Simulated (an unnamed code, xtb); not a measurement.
One start relaxed at several levels (xtb for GFN2-xTB, else the unnamed code in def2-TZVP with def2 ECPs; the unnamed code runs restricted): [SnI3]+ (intended: SMILES [I][Sn+]([I])[I]), all coordinates scaled by 1.25.

```xyz
4

Sn    -0.0004     0.0011     0.0014
I      0.1162     1.6046    -2.9817
I      2.3479     0.6357     2.3602
I     -2.4638    -2.2414     0.6202
```
Charge +1, spin multiplicity 1.

Bonds are judged by distance (1.2 times the sum of covalent radii, 1.32 for bridging hydrogen, 1.5 where pieces are held stiffly; atoms across a flat four-ring of two O, N, S or halogen bridges, and doubly bridged s-block atoms, are not joined).

```csv
level,first stationary point,lowering from it (kcal/mol),final structure,point group,I–Sn bonds (Å),lowest mode (cm⁻¹),"rough cost (core-s, shared machine)"
GFN2-xTB,minimum,0.0,same bonds,D3h,2.710,41,-
PBE,minimum,0.0,same bonds,D3h,2.623,49,300
PBE0,minimum,0.0,same bonds,D3h,2.591,52,400
```

GFN2-xTB: Another start of this set ends 13.0 kcal/mol lower at this level (bonds 1 I–I, 2 I–Sn; Cs).
